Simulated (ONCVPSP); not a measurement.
**As: ONCV pseudisation with LDA (Perdew-Wang 92), scalar-relativistic reference atom.**

ONCVPSP 4.0.1 input, shortened (lines: element, Z, core and valence counts, functional; n l f; lmax; l rc ep ncon nbas qcut; lloc lpopt rc5 dvloc0; l nproj debl; icmod fcfact rcfact), LDA (Perdew-Wang 92), scalar-relativistic:

```
  As 33.00    6    2  -001012      upf
    1    0    2.00
    2    0    2.00
    2    1    6.00
    3    0    2.00
    3    1    6.00
    3    2   10.00
    4    0    1.75
    4    1    3.25
    2
    0    1.35    0.00    4    9    3.80
    1    2.20    0.00    3    7    3.20
    2    1.95    0.42    4    8    4.40
    4    5    0.95    0.00
    0    2    0.80
    1    2    1.40
    2    2    3.40
    3    5.50    1.45
```

All-electron outer shells of the reference configuration (LDA (PZ), scalar-relativistic, ld1.x):

```
shell  level (eV)  outermost node (bohr)  outermost maximum (bohr)
   3p     -133.84                   0.22                      0.52
   3d      -41.31                      –                      0.47
   4s      -14.93                   0.73                      1.59
   4p       -5.51                   0.78                      1.97
```

What the tests gave:

* Cutoffs needed: 17 Ha and 55 Ha (the cutoffs (Ha) at which the residual kinetic energy of the hardest occupied pseudo-wave falls to 1 and 0.1 mHa per electron) The cutoffs count occupied waves only; projector 2 of the d channel, the hardest unoccupied one, needs 78 Ha at the loose tolerance.
* Ghost test: ghosts flagged at negative energy: s at -13.3 eV; GHOST(+) flagged for p at 101.6 eV; a true bound ghost makes a file unfit for plane-wave use
* Largest excitation error: -781 meV (all-electron minus pseudo) for 4s1 4p0, out of 4 test configurations
* rms error of d²Exc/dni dnj: 7.44 mHa without and 0.89 mHa with the model core

Generation and tests took about 2.9 s on one core of a shared server CPU.
